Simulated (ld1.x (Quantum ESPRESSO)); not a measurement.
## BP86 RRKJ dataset for W, fully relativistic all-electron reference.

ld1.x (Quantum ESPRESSO) 7.5 was run on this input:

```
&input
   title='W', zed=74., rel=2, dft='BP', iswitch=3,
   config='[Xe] 4f14 5d4 6s2 6p0', rel_dist='average',
   nld=7, rlderiv=4.40, eminld=-4.0, emaxld=5.0, deld=0.02
 /
 &inputp
   pseudotype=2, tm=.false., lloc=0,
   nlcc=.false.,
   file_pseudopw='W.UPF', file_wfcaegen='ae.wfc', file_wfcncgen='nc.wfc', file_beta='beta', file_chi='chi'
 /
4
6P  2  1   0.00   0.00  4.05  4.05  0.0
5D  3  2   4.00   0.00  2.35  2.35  0.0
4F  4  3  14.00   0.00  1.05  1.05  0.0
6S  1  0   2.00   0.00  2.65  2.65  0.0
 &test
   configts(1)='4f14 5d4 6s2 6p0'
 /
```

Command:

```bash
ld1.x < W.in > W.out
```

Resulting log (shortened: banner, matrices, multipoles, cross overlaps and the repeated all-electron block are left out):

```
[... start of the log left out ...]
     s(5D/5D) =  1.000000  <r> =   2.0184  <r2> =    4.9769  r(max) =   1.4673
     s(5D/5D) =  1.000000  <r> =   2.1168  <r2> =    5.5039  r(max) =   1.5234
     s(6S/6S) =  1.000000  <r> =   3.1651  <r2> =   11.4322  r(max) =   2.6404
     s(6P/6P) =  1.000000  <r> =   4.3487  <r2> =   22.1604  r(max) =   3.4762
     s(6P/6P) =  1.000000  <r> =   4.8825  <r2> =   28.1002  r(max) =   3.8418

     ------------------------ End of All-electron run ------------------------

     --------------------- Generating NC pseudopotential ---------------------

      Generating local pot.: lloc=0, matching radius rcloc =   2.6500

     Fully relativistic calculation: |psi|^2

     Wfc 6P LC norm =  0.99997592 SC norm =  0.00002399 missing  0.00000009

     Wfc 6P LC norm =  0.99998091 SC norm =  0.00001751 missing  0.00000157

     Wfc 5D LC norm =  0.99987304 SC norm =  0.00012694 missing  0.00000001

     Wfc 5D LC norm =  0.99988372 SC norm =  0.00011603 missing  0.00000025

     Wfc 4F LC norm =  0.99901815 SC norm =  0.00098185 missing  0.00000000

     Wfc 4F LC norm =  0.99904023 SC norm =  0.00095977 missing  0.00000000

      Wfc   6P  rcut= 4.039  Estimated cut-off energy=       10.77 Ry
      This function has    0 nodes for 0 < r <    4.039
           1        1274        1273   99.080723502108043

 %%%%%%%%%%%%%%%%%%%%%%%%%%%%%%%%%%%%%%%%%%%%%%%%%%%%%%%%%%%%%%%%%%%%%%%%%%%%%%
     Error in routine compute_chi (1):
     n is too large
 %%%%%%%%%%%%%%%%%%%%%%%%%%%%%%%%%%%%%%%%%%%%%%%%%%%%%%%%%%%%%%%%%%%%%%%%%%%%%%

     stopping ...
```

The run stopped because near the origin the numerical χ = (ε − T − V_loc)φ did not join its small-r series within 0.05 bohr.

The run took about 0.19 s on one core of a shared server CPU.
